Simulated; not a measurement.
Computed with an electronic-structure code on PBE0-D4/def2-TZVP structures; ΔE is electronic, products minus reactants. CCSD(T)/CBS adds triple-zeta CCSD(T) − MP2 to the extrapolated MP2 energy (def2 sets, frozen cores). This one scheme is used for every species. Functionals use def2-TZVPP. B3LYP here is the variant with VWN-RPA as its local correlation; programs differ in this. HSE06 is defined as in plane-wave codes. For Ge outer-core shells are correlated without core-valence functions, which leaves a few kJ/mol of doubt a bond. Scalar relativity is left out up to krypton. Each species was taken in one conformer, which may not be the lowest.

Consider the ligand exchange at a Ge–N bond: `[NH2][Ge][OH]` + `CNC` → `C[N](C)[Ge][OH]` + NH₃.

`[NH2][Ge][OH]`:

```xyz
6

N    -0.873   -0.113    0.401
Ge    0.845   -0.554    0.850
O     1.700    0.111   -0.579
H    -1.644   -0.345    1.007
H    -1.182    0.368   -0.431
H     1.154    0.532   -1.248
```

`CNC`:

Cartesian coordinates in Å:
```
C 0.563 0.298 1.027
N -0.510 -0.370 0.328
C -0.522 -0.078 -1.087
H 0.564 0.002 2.078
H 0.405 1.380 0.989
H 1.565 0.097 0.609
H -0.445 -1.369 0.471
H -0.738 0.984 -1.238
H -1.313 -0.648 -1.579
H 0.432 -0.295 -1.598
```

`C[N](C)[Ge][OH]`:

Cartesian coordinates in Å:
```
C -0.591 -0.814 0.476
N 0.170 0.210 -0.183
C 0.771 -0.246 -1.413
Ge 0.473 1.957 0.316
O -0.400 2.053 1.879
H 0.042 -1.662 0.771
H -1.080 -0.440 1.378
H -1.381 -1.206 -0.179
H 1.336 0.565 -1.882
H 0.013 -0.587 -2.130
H 1.463 -1.081 -1.240
H -0.817 1.252 2.207
```

NH₃:

Z-matrix (Å, degrees):
```
N
H 1 1.013
H 1 1.013 2 107.1
H 1 1.013 2 107.1 3 -114.5
```

| level | ΔE (kcal/mol) | difference from CCSD(T)/CBS |
| --- | --- | --- |
| LDA (SPW92) | -3.6 | -0.9 |
| PBE-D4 | -3.0 | -0.3 |
| revPBE-D4 | -3.4 | -0.7 |
| BLYP-D4 | -3.3 | -0.6 |
| r2SCAN-D4 | -2.3 | 0.4 |
| PBE0-D4 | -2.0 | 0.7 |
| B3LYP-D4 | -2.4 | 0.3 |
| r2SCANh-D4 | -2.0 | 0.7 |
| r2SCAN0-D4 | -1.5 | 1.2 |
| HSE06-D4 | -2.0 | 0.7 |
| BHLYP-D4 | -1.3 | 1.4 |
| CAM-B3LYP-D4 | -1.3 | 1.4 |
| ωB97X-V | -0.9 | 1.8 |
| ωB97M-V | -1.1 | 1.6 |
| B2PLYP | -1.4 | 1.3 |
| PBE-QIDH | -1.8 | 0.9 |
| PBE | -1.6 | 1.1 |
| revPBE | -0.6 | 2.1 |
| BLYP | -0.5 | 2.2 |
| r2SCAN | -1.9 | 0.8 |
| PBE0 | -0.8 | 1.9 |
| B3LYP | -0.1 | 2.6 |
| r2SCAN0 | -1.0 | 1.7 |
| HSE06 | -0.8 | 1.9 |
| BHLYP | 0.7 | 3.4 |
| LC-ωPBE | 0.1 | 2.8 |
| RPA@PBE/def2-TZVPP | -2.7 | 0.0 |
| HF/def2-SVP | 2.0 | 4.7 |
| CCSD/def2-SVP | -2.0 | 0.7 |
| CCSD(T)/def2-SVP | -3.0 | -0.3 |
| HF/def2-TZVPP | 3.1 | 5.8 |
| MP2/def2-TZVPP | -3.6 | -0.9 |
| SCS-MP2/def2-TZVPP | -2.4 | 0.3 |
| CCSD/def2-TZVPP | -1.6 | 1.1 |
| CCSD(T)/def2-TZVPP | -2.8 | -0.1 |
| HF/def2-QZVPP | 3.1 | 5.8 |
| MP2/def2-QZVPP | -3.6 | -0.9 |
| SCS-MP2/def2-QZVPP | -2.3 | 0.4 |
| HF/CBS(def2) | 3.1 | 5.8 |
| CCSD/CBS(def2) | -1.6 | 1.1 |
| CCSD(T)/CBS | -2.7 | 0 |

Largest T1 diagnostic among the species: 0.014.

In def2-TZVPP, CCSD(T) changes the Hartree–Fock value by −5.9 kcal/mol (the triples alone add −1.2 kcal/mol) and MP2 changes it by −6.7 kcal/mol. From r2SCAN to r2SCAN0 (25 % exact exchange), in def2-TZVPP and without D4, ΔE moves by +0.9 kcal/mol. The D4 term adds −2.3 kcal/mol with B3LYP and −1.3 kcal/mol with PBE0; it sums over pairs of atoms, weighted by their polarisabilities, and B3LYP, whose exchange is more repulsive, gets the larger term.

CCSD(T)/CBS has its own doubt, a few kJ/mol and more with outer-core shells, so smaller differences from it don't rank the levels.

Wall-clock times of runs on species here (4 to 12 atoms): LC-wPBE/def2-TZVPP single point (3 runs), 0.75 to 2.8 s each on 2 to 4 threads; BHLYP-D4/def2-TZVPP single point (4 runs), 0.97 to 3.3 s each on 2 to 4 threads; B3LYP-D4/def2-TZVPP single point (4 runs), 0.83 to 4.8 s each on 2 to 4 threads; r2SCAN-D4/def2-TZVPP single point (4 runs), 1.4 to 5 s each on 2 to 4 threads; CCSD(T)/def2-QZVPP single point, 10 s on 2 threads; PBE0-D4/def2-TZVP vibrational analysis (4 runs), 7.5 s to 3 min each on 2 to 4 threads. They ran on various AMD EPYC and Arm Neoverse processors (where recorded). Some hosts were shared with other jobs. The program was a development build.
